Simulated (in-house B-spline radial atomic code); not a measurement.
Whole-atom quantities along the 56-electron series, configuration 1s2 2s2 2p6 3s2 3p6 3d10 4s2 4p6 4d10 4f5/2(6) 4f7/2(4). Breit and QED terms are first order and not part of the total energy; the density at the nucleus is averaged over the nuclear charge. Computed with a B-spline radial code for spherical atoms: Dirac-Hartree-Fock, jj configuration that fills j = l - 1/2 first, finite nuclei.

For ions that NIST doesn't list, the configuration is carried over from the isoelectronic series.

```tsv
ion	Z	E/Z² (Eh)	Σ<r²> (bohr²)	n(0)/Z³ (bohr⁻³)	Lamb diamagnetic shielding (ppm)	repulsion over attraction	Breit energy (eV)	vacuum polarisation (eV)
Md45+	101	-3.3911	2.9435	11.009	15437.7	0.092467	1383.37	-383.81
No46+	102	-3.4093	2.855	11.629	15723	0.091247	1435.05	-409.21
Lr47+	103	-3.4276	2.7703	12.228	16014.3	0.090036	1488.33	-436.1
Rf48+	104	-3.4461	2.6892	12.931	16313.4	0.088826	1543.39	-465.16
Db49+	105	?	?	?	?	?	?	?
Sg50+	106	-3.4839	2.5367	14.492	16934.6	0.08642	1658.95	-529.65
Bh51+	107	-3.5031	2.4651	15.357	17257.6	0.085223	1719.6	-565.42
Hs52+	108	-3.5227	2.3963	16.316	17590	0.084026	1782.3	-603.97
Mt53+	109	-3.5424	2.3301	17.2	17929.6	0.082842	1846.94	-644.55
Ds54+	110	-3.5624	2.2665	18.194	18279.8	0.081658	1913.81	-688.35
Rg55+	111	-3.5829	2.2053	19.35	18641.8	0.080469	1983.07	-735.94
Cn56+	112	-3.6036	2.1463	20.534	19014.1	0.079286	2054.66	-786.77
Fl58+	114	-3.6463	2.0349	23.193	19795.4	0.07692	2205.49	-900.41
Mc59+	115	?	?	?	?	?	?	?
Lv60+	116	-3.6906	1.9312	26.323	20631.4	0.074552	2367.44	-1032.67
Ts61+	117	?	?	?	?	?	?	?
Og62+	118	-3.7368	1.8347	29.995	21529.4	0.072178	2541.69	-1186.91
```

(1) Fill in the row of Db49+.

(2) Fill in the row of Mc59+.

(3) Fill in the row of Ts61+.

(4) With what power of Z does the column «vacuum polarisation (eV)» change over this range?

## Answers

(1) E/Z² (Eh): -3.4649; Σ<r²> (bohr²): 2.6114; n(0)/Z³ (bohr⁻³): 13.685; Lamb diamagnetic shielding (ppm): 16620.1; repulsion over attraction: 0.087621; Breit energy (eV): 1600.24; vacuum polarisation (eV): -496.29.

(2) E/Z² (Eh): -3.6682; Σ<r²> (bohr²): 1.9821; n(0)/Z³ (bohr⁻³): 24.739; Lamb diamagnetic shielding (ppm): 20206.9; repulsion over attraction: 0.075734; Breit energy (eV): 2285.07; vacuum polarisation (eV): -964.33.

(3) E/Z² (Eh): -3.7135; Σ<r²> (bohr²): 1.8821; n(0)/Z³ (bohr⁻³): 28.089; Lamb diamagnetic shielding (ppm): 21072.2; repulsion over attraction: 0.073366; Breit energy (eV): 2452.95; vacuum polarisation (eV): -1106.82.

(4) A fit of the logarithm of its size against log Z from Z = 101 to 118 has slope 7.25.

Cost: 17 timed runs behind this took 0.53 to 1.6 s of wall time each (median 0.79 s), on one thread (processor not recorded).
